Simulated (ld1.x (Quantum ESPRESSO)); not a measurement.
# Logarithmic derivatives: samarium (Sm), ultrasoft

* Element: Sm
* Generator: ld1.x (Quantum ESPRESSO) 7.5
* Type: ultrasoft
* Functional: PBE
* Relativity: scalar-relativistic
* Frozen core: [Kr] 4d10
* Valence charge: 16
* Reference configuration: 4f5 5s2 5p6 5d1 6s2 6p0
* Partial waves: 5s (bound): rcut 1.75, rcutus 1.90 bohr; 6s (bound): rcut 1.75, rcutus 1.90 bohr; 5p (bound): rcut 2.35, rcutus 2.75 bohr; 6p (bound, empty): rcut 2.35, rcutus 2.75 bohr; 5d (bound): rcut 1.75, rcutus 2.20 bohr; 5d channel at 1.95 Ry: rcut 1.75, rcutus 2.20 bohr; 4f (bound): rcut 0.85, rcutus 1.05 bohr; 4f channel at 2.25 Ry: rcut 0.85, rcutus 1.05 bohr
* Local potential: all-electron potential smoothed inside 2.45 bohr (lloc = -1)
* Core correction: Bessel-smoothed model core, default radius (core density twice the valence density)
* Augmentation charge: built from norm-conserving waves at rcut, not smoothed further

The phase is arctan(r·u′/u) with u = r·R(r), unwrapped; energies in Ry, scanned from -5 to 5 Ry. A pole is an energy at which the radial function vanishes at the test radius. The pseudo phase is shifted by a multiple of π to meet the all-electron one at the reference energy, and phase errors are pseudo minus all-electron; the curves can meet again beyond the range given. Levels narrower than the energy grid can be missing from the lists of poles.

| channel | radius (bohr) | reference energy (Ry) | poles, all-electron | poles, pseudo | unbroken range about the reference energy with phases within 0.05 rad | phase error 1 Ry above the reference energy (rad) |
| --- | --- | --- | --- | --- | --- | --- |
| s | 3.02 | -0.29 | -3.39, 2.34 | -3.48, -3.35, 3.88 | not even at the reference energy | +0.634 |
| p | 3.02 | -0.10 | -1.77, 3.59 | -1.82, -1.14, 1.21 | not even at the reference energy | -0.867 |
| d | 3.02 | -0.20 | 0.49 | 0.41 | not even at the reference energy | -0.019 |
| f | 3.02 | -0.59 | -0.56, 3.16 | -0.64, 3.08 | not even at the reference energy | -0.023 |

A Bessel basis up to 400 Ry misses an occupied level by 0.59 Ry, so cutoffs and ghosts were not judged. Its overlap operator is not positive definite in a basis up to 400 Ry (lowest eigenvalue p -0.80, d -0.29), so the file is unfit for use: the generalised eigenproblem breaks down once the basis is large enough, and its test numbers describe a broken file. The potential misses its own reference levels by up to 1.1 eV, so it is not fit for use.

Phases in the p channel:

| E (Ry) | all-electron | pseudo |
| --- | --- | --- |
| -5.00 | 1.409 | 4.560 |
| -4.74 | 1.403 | 4.555 |
| -4.48 | 1.397 | 4.550 |
| -4.22 | 1.389 | 4.545 |
| -3.96 | 1.381 | 4.538 |
| -3.70 | 1.371 | 4.530 |
| -3.44 | 1.359 | 4.520 |
| -3.18 | 1.343 | 4.508 |
| -2.92 | 1.321 | 4.489 |
| -2.66 | 1.286 | 4.458 |
| -2.40 | 1.215 | 4.382 |
| -2.14 | 0.903 | 3.744 |
| -1.88 | -1.395 | 1.619 |
| -1.62 | -1.664 | 1.496 |
| -1.36 | -1.739 | 1.486 |
| -1.10 | -1.787 | -1.975 |
| -0.84 | -1.829 | -1.819 |
| -0.58 | -1.875 | -1.826 |
| -0.32 | -1.933 | -1.848 |
| -0.06 | -2.013 | -1.883 |
| 0.20 | -2.136 | -1.943 |
| 0.46 | -2.350 | -2.074 |
| 0.72 | -2.763 | -2.642 |
| 0.98 | -3.419 | -4.393 |
| 1.24 | -3.958 | -4.730 |
| 1.50 | -4.245 | -4.839 |
| 1.76 | -4.399 | -4.902 |
| 2.02 | -4.494 | -4.953 |
| 2.28 | -4.557 | -5.001 |
| 2.54 | -4.602 | -5.053 |
| 2.80 | -4.638 | -5.112 |
| 3.06 | -4.666 | -5.186 |
| 3.32 | -4.691 | -5.283 |
| 3.58 | -4.712 | -5.417 |
| 3.84 | -4.732 | -5.607 |
| 4.10 | -4.750 | -5.878 |
| 4.36 | -4.769 | -6.232 |
| 4.62 | -4.787 | -6.603 |
| 4.88 | -4.808 | -6.910 |

Run time: the calculation behind this took 1.9 s (wall time) on one thread (processor not recorded).
